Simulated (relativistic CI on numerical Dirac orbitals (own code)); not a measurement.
# At LVIII: sensitivity of the levels to the model

Base calculation: Dirac-Coulomb-Breit CI, separate exchange-only KLI orbitals for each configuration, model QED, unscaled Slater integrals.

CI space (outside the closed core [Ne]): 3s²3p⁶3d¹⁰, 3s²3p⁶3d⁹4s, 3s²3p⁶3d⁹4p, 3s²3p⁶3d⁹4d, 3s²3p⁵3d¹⁰4s, 3s²3p⁶3d⁹4f, 3s²3p⁵3d¹⁰4p, 3s²3p⁶3d⁸4s², 3s²3p⁵3d¹⁰4d, 3s²3p⁶3d⁸4s4p, 3s3p⁶3d¹⁰4s, 3s²3p⁶3d⁹5s, 3s²3p⁵3d¹⁰4f, 3s²3p⁶3d⁸4p², 3s²3p⁶3d⁸4s4d, 3s²3p⁶3d⁹5p, 3s²3p⁵3d⁹4s², 3s3p⁶3d¹⁰4p, 3s²3p⁶3d⁸4p4d, 3s²3p⁶3d⁹5d, 3s²3p⁶3d⁹5f, 3s²3p⁵3d⁹4s4p, 3s²3p⁶3d⁹5g, 3s²3p⁶3d⁸4d², 3s3p⁶3d¹⁰4d, 3s²3p⁵3d⁹4p², 3s²3p⁵3d⁹4s4d, 3s3p⁶3d¹⁰4f, 3s3p⁶3d⁹4s², 3s²3p⁵3d¹⁰5s, 3s²3p⁴3d¹⁰4s², 3s²3p⁶3d⁹6s, 3s²3p⁵3d⁹4p4d, 3s²3p⁶3d⁹6p, 3s²3p⁵3d¹⁰5p, 3s²3p⁶3d⁹6d. Levels of other configurations are missing.

The lowest level and the first level of each name with at least 55 % of one term (blank where a level has no safe partner in the second run):

```csv
Level,Base (eV),Shift (eV)
3s²3p⁶3d¹⁰ ¹S0,0.00,0.00
3s²3p⁶3d⁹4s ³D3,2234.72,+1.80
3s²3p⁶3d⁹4s ¹D2,2237.07,+1.80
3s²3p⁶3d⁹4s ³D1,2364.63,+1.80
3s²3p⁶3d⁹4s ³D2,2366.05,+1.80
3s²3p⁶3d⁹4p ³F°2,2489.16,+1.88
3s²3p⁶3d⁹4p ³F°4,2573.79,+1.88
3s²3p⁶3d⁹4p ¹P°1,2577.45,+1.88
3s²3p⁶3d⁹4p ³D°3,2580.13,+1.88
3s²3p⁶3d⁹4p ³P°0,2699.90,+1.88
3s²3p⁶3d⁹4d ¹P1,2799.51,+1.96
3s²3p⁶3d⁹4d ³G5,2801.60,+1.96
3s²3p⁶3d⁹4d ³D3,2806.64,+1.96
3s²3p⁶3d⁹4d ³F4,2808.95,+1.96
```

At this charge energies of transitions that change n are usually good to better than 1 %, and those within a shell (Δn = 0) to a few per cent.

(1) One thing was changed in a second run, which moved the levels as shown. Which?
A. only the first 3 configurations
B. P86 correlation estimate
C. QED terms removed
D. Breit term removed
E. configuration mixing switched off
F. one mean potential for all configurations

Answers

(1) B. P86 correlation estimate. A correlation estimate moves all levels of a configuration together before mixing; mixed levels move by a weighted share.

LS names give the leading component of a level, which can be under half, so a name can repeat, a term be missing and a line seem to break the LS rules.

Of two timed runs behind this, the shorter took 6.2 s of wall time and the longer 7 s, on one thread (processor not recorded).
